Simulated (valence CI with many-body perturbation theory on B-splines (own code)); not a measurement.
Values are calculated unless marked as measured or tabulated.
**Run record, No⁵¹⁺**

Level of theory: valence CI with perturbative core correlation (CI+MBPT): five valence electrons over a frozen Dirac-Fock core [Kr] 4d10, a basis of 7 s, 7 p, 7 d, 7 f, 4 g, 2 h functions for each j, with the one-electron correlation potential Σ1 (screened to all orders), the two-electron term Σ2, the three-electron term Σ3, Breit, model QED; selected single and double excitations, second order for the rest, scaled by the run's own slope (own B-spline code, finite nucleus).

Command, and the settings that its task file holds:

```sh
python run_cv.py task.json out
```

```
atom No  Z=102  mass_number=259  rms_radius_fm=5.8989
core [Kr] 4d10
valence 4f5
avg = 1
basis = M
beyond = 1
breit = 1
cap = 32000
capref = 2200
cscale = 1
de = 0.0
dress = 0
eps = 2e-08
extrap = 1
h = 0.27
hh = 1
l2 = 3
lcore = 6
maxit = 60
n2 = 5
natural = 1
nlev = 190
nno = [4, 4, 4, 5, 3, 2]
nroot = 40
nsp = [3, 3, 3, 2, 1, 0]
pt2 = 1
qed = 1
rpa = 1
s1 = 1
s2 = 1
s3 = 1
screen = 1
tol = 2e-05
whole = 1
```

It took 5.3 min on 1 thread of Intel(R) Xeon(R) Processor @ 2.30GHz, with other jobs on the host.

Log. The first blocks belong to the next ion, which gives the ionisation energy. Fields: 2J, parity (1 odd), roots, reference size, generating configurations, candidates as configurations/state functions, variational space P, stored matrix elements, Davidson steps; e2 is the range of second-order energies in hartree. The first line gives the box (bohr), its intervals, the orbitals and the steps of their self-consistent field. Window is the range of levels sought, series limit the energy at which the first omitted orbital would enter, core excitation an estimate of the first excitation out of the core, left out the lowest levels not solved, and shifts from estimates the range by which levels moved from their first estimate, all in cm⁻¹.

```
rmax 2.9 intervals 56 orbitals 61 references ['4f5', '4f4 5s', '4f4 5p', '4f4 5d', '4f3 5s2'] scf 4 t 1.2
2J=8 par=0 roots 2 ref 59 generators 4 cand 2812/33428 P 337/3198 nnz 3.3e+06 it 5
2J=8 par=0 roots 2 ref 59 generators 6 cand 4288/60801 P 1331/14858 nnz 5.5e+07 it 6
   second order: generators 7 cand 4164/64784 e2 -0.00010 -0.00002
2J=4 par=0 roots 2 ref 52 generators 4 cand 2812/26579 P 403/3195 nnz 3.2e+06 it 5
2J=4 par=0 roots 2 ref 52 generators 6 cand 4222/48041 P 1368/12856 nnz 4.2e+07 it 6
   second order: generators 7 cand 4127/50556 e2 -0.00007 -0.00002
2J=0 par=0 roots 2 ref 14 generators 3 cand 2764/6303 P 1349/3199 nnz 2.1e+06 it 4
2J=0 par=0 roots 2 ref 14 generators 4 cand 1425/3118 P 2178/5043 nnz 5e+06 it 4
   second order: generators 7 cand 4107/12964 e2 -0.00002 -0.00001
reference levels 1994, estimated 198, window 1081235 1/cm; series limit 13714047, core excitation 2966870
2J=5 par=1 roots 27 ref 114 generators 6 cand 3651/94156 P 201/6386 nnz 9.9e+06 it 7
2J=5 par=1 roots 27 ref 114 generators 6 cand 3555/90353 P 865/25494 nnz 1.3e+08 it 9
   second order: generators 7 cand 5531/217781 e2 -0.00295 -0.00156
2J=7 par=1 roots 30 ref 125 generators 5 cand 3651/108074 P 162/6382 nnz 1.1e+07 it 7
2J=7 par=1 roots 30 ref 125 generators 5 cand 3579/104219 P 623/24239 nnz 1.3e+08 it 8
   second order: generators 6 cand 5758/330471 e2 -0.00406 -0.00255
2J=3 par=1 roots 21 ref 88 generators 5 cand 3638/69375 P 253/6388 nnz 9.4e+06 it 9
2J=3 par=1 roots 21 ref 88 generators 5 cand 3502/65560 P 1186/26330 nnz 1.4e+08 it 8
   second order: generators 5 cand 2569/45618 e2 -0.00151 -0.00105
2J=1 par=1 roots 10 ref 47 generators 4 cand 3549/35826 P 447/6396 nnz 9.3e+06 it 5
2J=1 par=1 roots 10 ref 47 generators 4 cand 3277/31973 P 2398/26528 nnz 1.3e+08 it 5
   second order: generators 6 cand 4866/88713 e2 -0.00013 -0.00008
2J=15 par=1 roots 16 ref 59 generators 5 cand 3467/71521 P 188/6399 nnz 1.1e+07 it 5
2J=15 par=1 roots 16 ref 59 generators 5 cand 3379/67653 P 925/24480 nnz 1.3e+08 it 8
   second order: generators 5 cand 2642/49572 e2 -0.00214 -0.00136
2J=9 par=1 roots 29 ref 121 generators 5 cand 3672/110643 P 157/6392 nnz 1.1e+07 it 8
2J=9 par=1 roots 29 ref 121 generators 5 cand 3598/106784 P 582/23874 nnz 1.2e+08 it 8
   second order: generators 5 cand 3173/89302 e2 -0.00412 -0.00272
2J=11 par=1 roots 26 ref 106 generators 5 cand 3651/103453 P 147/6358 nnz 1.1e+07 it 7
...
2J=19 par=1 roots 5 ref 20 generators 3 cand 2834/32361 P 1667/24401 nnz 1.3e+08 it 6
   second order: generators 3 cand 1443/14332 e2 -0.00022 -0.00013
2J=21 par=1 roots 3 ref 9 generators 3 cand 2516/22544 P 436/6397 nnz 1e+07 it 4
2J=21 par=1 roots 3 ref 9 generators 3 cand 2244/18644 P 1957/21219 nnz 1e+08 it 5
   second order: generators 3 cand 723/3822 e2 -0.00002 -0.00002
2J=23 par=1 roots 1 ref 3 generators 1 cand 1785/12185 P 720/6400 nnz 1.2e+07 it 4
2J=23 par=1 roots 1 ref 3 generators 1 cand 1277/8283 P 1319/10587 nnz 3e+07 it 4
   second order: generators 1 cand 678/4096 e2 -0.00003 -0.00003
left out: unestimated 4227175, estimated 1202787, shifts from estimates -95 to 256
operators 4.6
```

The Davidson iterations converged.

No measured spectrum was set against this ion. As an estimate, large intervals hold to a few tenths of a per cent, small ones and those within an open d or f shell to about a per cent. Among the levels kept, up to 910 cm⁻¹ of a level comes from second order outside the variational space, and about a tenth of that is noise between levels of different J, which matters for small intervals. Only levels of the ground parity were solved; by the run's estimate the other parity begins above the list, which can be wrong where configurations are misplaced.

| Property | Result |
| --- | --- |
| Valence energy | -555.4831 hartree |
| Ionisation energy | 2843 eV (NIST: 2760 ± 140 eV (theoretical)) |
| Reference configurations for the orbitals | 4f5, 4f4 5s, 4f4 5p, 4f4 5d, 4f3 5s2 |
| Radial orbitals | 61 |
| Box radius | 2.872 bohr |
| Largest variational space | 26528 |
| Lowest levels | (4f5/2^5) J=5/2 0, (4f5/2^4 4f7/2) J=7/2 [a] 168010, (4f5/2^4 4f7/2) J=5/2 [a] 180600, (4f5/2^4 4f7/2) J=3/2 [a] 188310, (4f5/2^4 4f7/2) J=1/2 205280, (4f5/2^4 4f7/2) J=15/2 213050, (4f5/2^4 4f7/2) J=9/2 [a] 219660, (4f5/2^4 4f7/2) J=11/2 [a] 232660, (4f5/2^4 4f7/2) J=13/2 238440, (4f5/2^4 4f7/2) J=7/2 [b] 251780, (4f5/2^4 4f7/2) J=9/2 [b] 275350, (4f5/2^4 4f7/2) J=5/2 [b] 293250, (4f5/2^4 4f7/2) J=11/2 [b] 303960, (4f5/2^4 4f7/2) J=3/2 [b] 314540 cm⁻¹ |

Levels are named by their leading jj configuration (3d3/2^4 stands for four electrons in 3d with j = 3/2), which in mixed levels can hold well under half, so a name can repeat and another be missing. Letters in brackets count levels of one name in rising energy.
